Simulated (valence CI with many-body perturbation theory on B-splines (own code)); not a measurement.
Sg⁹³⁺: E2, M1 decay

Level of theory: configuration interaction combined with many-body perturbation theory (CI+MBPT): three valence electrons over a frozen Dirac-Fock core [Ne], radial functions for each j: 11 s, 11 p, 9 d, 7 f, 5 g, 2 h, 1 i, with the one-electron correlation potential Σ1 (screened to all orders), the two-electron term Σ2, the three-electron term Σ3, Breit, model QED; selected single and double excitations, second order for the rest (own B-spline code, finite nucleus).

No measured spectrum was set against this ion. As an estimate, large intervals hold to a few tenths of a per cent, small ones and those within an open d or f shell to about a per cent.

Lines 1 to 14 of 14 in falling wavelength, among levels below 6080.8 eV, chosen from the decays that carry over 1 % of a level's rate. Wavelengths and rates use the calculated energies. Electric multipoles are in the length gauge, E1 and E2 with the static RPA response of the core. S is in atomic units (e²a₀⁴ for E2 and M2, e²a₀⁶ for E3), for M1 in squared Bohr magnetons. Weak lines are less certain than strong ones. Lines between different terms over intervals too small for the method are left out, as are lines whose strength nearly cancels.

Levels are named by their leading jj configuration (3d3/2^4 stands for four electrons in 3d with j = 3/2), which in mixed levels can hold well under half, so a name can repeat and another be missing. Letters in brackets count levels of one name in rising energy.

| λ vac (Å) | Upper | Lower | Type | A (s⁻¹) | S (a.u.) |
| --- | --- | --- | --- | --- | --- |
| 5.730 | (3s 3p3/2 3d5/2) J=9/2 | (3s 3p1/2 3d5/2) J=7/2 | M1 | 4.42e+10 | 3.09e+00 |
| 5.730 | (3s 3p3/2 3d5/2) J=9/2 | (3s 3p1/2 3d5/2) J=7/2 | E2 | 2.41e+09 | 1.33e-04 |
| 5.720 | (3s 3p1/2 3p3/2) J=3/2 [a] | (3s 3p1/2^2) J=1/2 | M1 | 4.60e+10 | 1.28e+00 |
| 5.663 | (3s 3p3/2 3d5/2) J=9/2 | (3s 3p1/2 3d5/2) J=5/2 [a] | E2 | 4.61e+09 | 2.40e-04 |
| 5.641 | (3s 3p1/2 3p3/2) J=5/2 | (3s 3p1/2^2) J=1/2 | E2 | 6.21e+09 | 1.90e-04 |
| 5.582 | (3s^2 3p3/2) J=3/2 | (3s^2 3p1/2) J=1/2 | M1 | 4.44e+10 | 1.14e+00 |
| 5.582 | (3s^2 3p3/2) J=3/2 | (3s^2 3p1/2) J=1/2 | E2 | 7.63e+09 | 1.48e-04 |
| 4.419 | (3s 3p1/2 3d3/2) J=3/2 [a] | (3s^2 3p1/2) J=1/2 | E2 | 4.01e+09 | 2.42e-05 |
| 4.368 | (3s 3p1/2 3d3/2) J=5/2 | (3s^2 3p1/2) J=1/2 | E2 | 1.63e+10 | 1.39e-04 |
| 4.324 | (3p1/2^2 3d3/2) J=3/2 | (3s 3p1/2^2) J=1/2 | E2 | 2.52e+10 | 1.36e-04 |
| 3.748 | (3s 3p1/2 3d5/2) J=5/2 [b] | (3s^2 3p1/2) J=1/2 | E2 | 5.89e+10 | 2.33e-04 |
| 3.743 | (3s 3p1/2 3d5/2) J=3/2 | (3s^2 3p1/2) J=1/2 | E2 | 6.43e+10 | 1.69e-04 |
| 3.732 | (3p1/2^2 3d5/2) J=5/2 | (3s 3p1/2^2) J=1/2 | E2 | 5.08e+10 | 1.97e-04 |
| 3.729 | (3s 3p3/2 3d5/2) J=1/2 | (3s^2 3p3/2) J=3/2 | E2 | 6.42e+10 | 8.27e-05 |

Run time: the calculation behind this took 99 s (wall time) on one thread of Arm Neoverse V1. The host was shared with other jobs.
